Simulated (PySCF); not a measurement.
**15N chemical shifts**

Non-relativistic, gas phase, a single conformation, equivalent nuclei averaged. Shielding tensors at PBE0/pcSseg-1 (GIAO); GFN2-xTB structure; PySCF 2.14.

Shieldings were converted by a linear fit to measured shifts: 15N: δ = -148.07 − 0.921σ (rms 6.3 ppm, 71 shifts vs CH3NO2, solution or neat liquid). Occasional misses reach two or three times the rms, and more in compound classes unlike the fitted ones.

Task: Give the 15N shifts of `CN([SiH3])N1CCCC1`, `[SiH3]NN1CCCCC1`, `C[SiH](C)N(N)C1CC1`, `C#C[C@@H](C#N)CCCNC`, `C=C(CC)C(=O)C(N)=O`, `CN(N[SiH3])C1CCC1`, `C=C1C=CC(CN)=C1CN`, `C[SiH](C)NNC1CC1`.

Result: 
```csv
compound,environment,δ (ppm)
[CH3:1][N:2]([SiH3:3])[N:4]1[CH2:5][CH2:6][CH2:7][CH2:8]1,N4: nitrogen bonded to O or N,-292.6
[CH3:1][N:2]([SiH3:3])[N:4]1[CH2:5][CH2:6][CH2:7][CH2:8]1,N2: nitrogen bonded to O or N,-338.0
[SiH3:1][NH:2][N:3]1[CH2:4][CH2:5][CH2:6][CH2:7][CH2:8]1,N3: nitrogen bonded to O or N,-298.9
[SiH3:1][NH:2][N:3]1[CH2:4][CH2:5][CH2:6][CH2:7][CH2:8]1,N2: nitrogen bonded to O or N,-307.4
[CH3:1][SiH:2]([CH3:3])[N:4]([NH2:5])[CH:6]1[CH2:7][CH2:8]1,N5: nitrogen bonded to O or N,-309.3
[CH3:1][SiH:2]([CH3:3])[N:4]([NH2:5])[CH:6]1[CH2:7][CH2:8]1,N4: nitrogen bonded to O or N,-316.4
[CH:1]#[C:2][C@@H:3]([C:4]#[N:5])[CH2:6][CH2:7][CH2:8][NH:9][CH3:10],N5: nitrile nitrogen,-119.4
[CH:1]#[C:2][C@@H:3]([C:4]#[N:5])[CH2:6][CH2:7][CH2:8][NH:9][CH3:10],N9: amine nitrogen,-344.1
C=C(CC)C(=O)C(N)=O,amide-type nitrogen,-290.2
[CH3:1][N:2]([NH:3][SiH3:4])[CH:5]1[CH2:6][CH2:7][CH2:8]1,N2: nitrogen bonded to O or N,-296.1
[CH3:1][N:2]([NH:3][SiH3:4])[CH:5]1[CH2:6][CH2:7][CH2:8]1,N3: nitrogen bonded to O or N,-317.0
[CH2:1]=[C:2]1[CH:3]=[CH:4][C:5]([CH2:6][NH2:7])=[C:8]1[CH2:9][NH2:10],N10: amine nitrogen,-340.0
[CH2:1]=[C:2]1[CH:3]=[CH:4][C:5]([CH2:6][NH2:7])=[C:8]1[CH2:9][NH2:10],N7: amine nitrogen,-352.9
[CH3:1][SiH:2]([CH3:3])[NH:4][NH:5][CH:6]1[CH2:7][CH2:8]1,N5: nitrogen bonded to O or N,-306.7
[CH3:1][SiH:2]([CH3:3])[NH:4][NH:5][CH:6]1[CH2:7][CH2:8]1,N4: nitrogen bonded to O or N,-315.6
```

Run times: 8 timed runs behind this (PBE0/pcSseg-1 NMR shielding; inputs of 18 to 22 atoms) took 29 s to 4.3 min of wall time each (median 78 s), on one thread of various Arm Neoverse and Intel Xeon processors (where recorded). Some hosts were shared with other jobs.
